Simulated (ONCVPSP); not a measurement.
Plane-wave convergence, ONCV potential for titanium (Ti)

```json
{"Element": "Ti", "Generator": "ONCVPSP 4.0.1", "Type": "optimised norm-conserving Vanderbilt (ONCV)", "Functional": "PBEsol", "Relativity": "scalar-relativistic", "Frozen core": "[Ne]", "Valence charge": "12", "Reference configuration": "3s2 3p6 3d2 4s2", "Partial waves": "3s+4s: rc 1.30 bohr, ncon 4, nbas 8, qcut 11.4 1/bohr, 2 projectors; 3p: rc 1.05 bohr, ncon 4, nbas 7, qcut 8.7 1/bohr, 2 projectors, debl 1.2 Ha; 3d: rc 1.95 bohr, ncon 4, nbas 9, qcut 9.7 1/bohr, 2 projectors, debl 0.7 Ha", "Local potential": "polynomial inside 0.80 bohr (lpopt 5, dvloc0 2.5 Ha)", "Core correction": "Teter function, fcfact 4, rcfact 1.35"}
```

In the p channel the program set the typed energies aside and used -1.425, 0.250 Ha.

Problem. For each optimised wave give the share of its norm inside rc, the residual kinetic energy above qcut (Ha) and the cutoffs (Ha) for errors of 10, 1, 0.1 and 0.01 mHa per electron.

Solution.

```tsv
wave	norm inside rc	residual KE	10 mHa	1 mHa	0.1 mHa	0.01 mHa
3s	0.805	2.0e-08	28.1	37.2	44.7	50.8
4s	0.033	2.2e-09	18.5	29.6	38.8	46.6
3p	0.523	3.8e-04	14.4	31.3	91.6	130.7
p projector 2	0.063	7.3e-05	12.0	16.9	36.1	100.2
3d	0.723	4.4e-08	23.5	29.2	34.0	37.8
d projector 2	0.162	1.2e-08	23.0	29.4	34.6	38.7
```

The occupied waves need 37 Ha and 92 Ha for 1 and 0.1 mHa.

The ONCVPSP run behind this took 4.9 s of wall time on one thread (processor not recorded).
